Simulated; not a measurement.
Cost and result for the atomization energy of CH6AlBO, SMILES `OB[CH2][AlH2]` (10 atoms, 9 bonds).

```xyz
10

O     1.802    0.289    0.918
B     1.129   -0.034   -0.226
C    -0.220    0.644   -0.521
Al   -1.665   -0.418    0.271
H     2.619   -0.204    1.022
H     1.587   -0.888   -0.945
H    -0.434    0.655   -1.595
H    -0.301    1.649   -0.096
H    -2.513    0.165    1.479
H    -2.006   -1.857   -0.308
```

Charge 0, multiplicity 1. Geometry: relaxed with PBE0-D4/def2-TZVP. It is one conformer, not always the lowest. Program: an electronic-structure code. All runs use 2 threads of an Arm Neoverse V1 on a shared host. Times are those of one run each, without the atoms' runs, and a repeat can differ threefold. Electronic energies, without spin–orbit coupling; frozen cores. CCSD(T)/CBS adds CCSD(T) − MP2 in def2-TZVPP to the MP2 limit, and its time is that of the two runs behind it. T1 = 0.012. B3LYP takes the VWN-RPA correlation (the form of Gaussian; ORCA's B3LYP/G).

CCSD(T)/CBS is a level of theory with its own doubt, some kJ/mol a heavy atom from the limit and from the frozen cores, so smaller differences don't rank the functionals.

| level | functions | wall time |
| --- | --- | --- |
| LDA (SPW92)/def2-TZVPP | 219 | 1.6 s |
| revPBE-D4/def2-TZVPP | 219 | 2.9 s |
| BLYP-D4/def2-TZVPP | 219 | 2.9 s |
| CCSD(T)/def2-SVP | 90 | 3.7 s |
| BHLYP-D4/def2-TZVPP | 219 | 3.9 s |
| B3LYP-D4/def2-TZVPP (with forces) | 219 | 6 s |
| r2SCANh-D4/def2-TZVPP | 219 | 6.5 s |
| r2SCAN-D4/def2-TZVPP (with forces) | 219 | 7 s |
| B2PLYP/def2-TZVPP | 219 | 7 s |
| ωB97X-V/def2-TZVPP | 219 | 11 s |
| MP2/def2-QZVPP | 421 | 27 s |
| CCSD(T)/def2-TZVPP | 219 | 98 s |
| CCSD(T)/CBS(def2) | – | 2.1 min |

(1) What atomization energy does each give, and how far from CCSD(T)/CBS? (Best estimate.)

Results:

(1) Computed: 
```csv
level,atomization (kJ/mol),difference from CCSD(T)/CBS,per bond
LDA (SPW92)/def2-TZVPP,3992.8,447.0,49.7
revPBE-D4/def2-TZVPP,3502.0,-43.8,-4.9
BLYP-D4/def2-TZVPP,3530.1,-15.7,-1.7
CCSD(T)/def2-SVP,3387.3,-158.5,-17.6
BHLYP-D4/def2-TZVPP,3471.5,-74.3,-8.2
B3LYP-D4/def2-TZVPP (with forces),3548.8,3.0,0.3
r2SCANh-D4/def2-TZVPP,3548.3,2.5,0.3
r2SCAN-D4/def2-TZVPP (with forces),3566.6,20.8,2.3
B2PLYP/def2-TZVPP,3516.2,-29.6,-3.3
ωB97X-V/def2-TZVPP,3555.2,9.4,1.0
MP2/def2-QZVPP,3562.5,16.7,1.9
CCSD(T)/def2-TZVPP,3465.0,-80.8,-9.0
CCSD(T)/CBS(def2),3545.8,0.0,0.0
```

From r2SCAN to r2SCAN0 (25 % exact exchange), in def2-TZVPP and without D4, the atomization energy moves by −45.2 kJ/mol: exact exchange takes away binding that semilocal exchange gives to molecules. At CCSD(T), def2-SVP lies −158.5 kJ/mol from the extrapolated value and def2-TZVPP −80.7 kJ/mol: correlation converges slowly with the basis, and small sets miss more of it in the bonded molecule than in its fragments. In def2-TZVPP, CCSD(T) changes the Hartree–Fock value by +771.6 kJ/mol (the triples alone add +40.9 kJ/mol) and MP2 changes it by +821.1 kJ/mol; breaking electron pairs costs correlation energy, which Hartree–Fock lacks.
